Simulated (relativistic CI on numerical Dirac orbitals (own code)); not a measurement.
# Magnetism of Lr4+, 5f13, in a crystal field

Calculated by Dirac-Coulomb-Breit CI, KLI orbitals optimised for each configuration, model QED (radiative potential, 1s self-energy scaled to tabulated hydrogen-like ionisation energies), valence Slater integrals scaled by 0.7, one configuration in a parametric crystal field (own radial code).

Field parameters in Wybourne normalisation. The field is a parameter set, without covalency.

S is read from ⟨S²⟩ = S(S + 1).

Powder χT (cm³ K mol⁻¹) by Van Vleck's formula, with temperature-independent terms:

| Field | 2 K | 5 K | 10 K | 20 K | 50 K | 100 K | 200 K | 300 K |
| --- | --- | --- | --- | --- | --- | --- | --- | --- |
| D3d, B20 = -5240, B40 = 4400, B43 = -2440, B60 = 330, B63 = 2410, B66 = 610 cm⁻¹ | 1.85 | 1.85 | 1.86 | 1.86 | 1.87 | 1.89 | 1.93 | 1.97 |
| D3d, B20 = -2600, B40 = -4050, B43 = 2340, B60 = -290, B63 = -1890, B66 = 2750 cm⁻¹ | 0.616 | 0.625 | 0.64 | 0.671 | 0.762 | 0.915 | 1.22 | 1.49 |
| D3h, B20 = 3650, B40 = -2310, B60 = -2320, B66 = 880 cm⁻¹ | 0.386 | 0.405 | 0.437 | 0.5 | 0.688 | 1 | 1.56 | 1.92 |
| D3h, B20 = 3230, B40 = 150, B60 = -2820, B66 = 1510 cm⁻¹ | 0.407 | 0.448 | 0.517 | 0.654 | 1.06 | 1.55 | 1.96 | 2.14 |
| D3h, B20 = 2680, B40 = 770, B60 = -2880, B66 = -440 cm⁻¹ | 0.415 | 0.467 | 0.555 | 0.731 | 1.22 | 1.7 | 2.03 | 2.18 |
| D4h, B20 = -3240, B40 = 8260, B44 = 2510, B60 = -30, B64 = 2880 cm⁻¹ | 2 | 2 | 2 | 2.01 | 2.02 | 2.03 | 2.06 | 2.09 |

**Question.** For D3h, B20 = 3650, B40 = -2310, B60 = -2320, B66 = 880 cm⁻¹: what effective moment follows at 300 K?

**Answer.** μ_eff = √(8χT) = 3.91 μB. The LS value g√(J(J + 1)) of the free ion's ²F°7/2 level is 4.54 μB.
